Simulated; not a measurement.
Values are calculated unless marked as measured or tabulated.
Problem. Species: Fm9+. Configuration: [Rn] 5f5 (the NIST ground configuration). Level of theory: non-relativistic Kohn-Sham, LDA (Slater exchange, Perdew-Wang correlation), spin-unpolarised, spherical densities, point nucleus; relativity is left out, which matters for an element this heavy (a radial shooting solver on a logarithmic mesh with Libxc functionals). Some entries of the table are withheld. Estimate them.

orbital  occ.  eigenvalue (eV)  r(max) (bohr)  <r> (bohr)
1s          2        -119551.6        0.01004     0.01512
2s          2        -21226.74        0.05421         (1)
2p          6        -20604.82        0.04189     0.05313
3s          2        -5618.839            (2)      0.1560
3p          6        -5308.075         0.1363      0.1476
3d         10        -4725.499         0.1058      0.1274
4s          2        -1596.573         0.3144      0.3280
4p          6        -1448.718         0.3103      0.3259
4d         10        -1171.370         0.2965      0.3190
4f         14        -783.7164         0.2468      0.2999
5s          2              (3)         0.6286      0.6537
5p          6        -410.0371         0.6424      0.6738
5d         10        -300.2847         0.6741      0.7236
6s          2        -167.5808            (4)       1.305
5f          5        -165.3405         0.7511         (5)
6p          6              (6)          1.323       1.389

Solution. 
(1) 2s <r> (bohr): 0.06308
(2) 3s r(max) (bohr): 0.1458
(3) 5s eigenvalue (eV): -471.2925
(4) 6s r(max) (bohr): 1.251
(5) 5f <r> (bohr): 0.8599
(6) 6p eigenvalue (eV): -146.0084

The calculation behind this took 0.14 s (wall time) on one thread (processor not recorded).
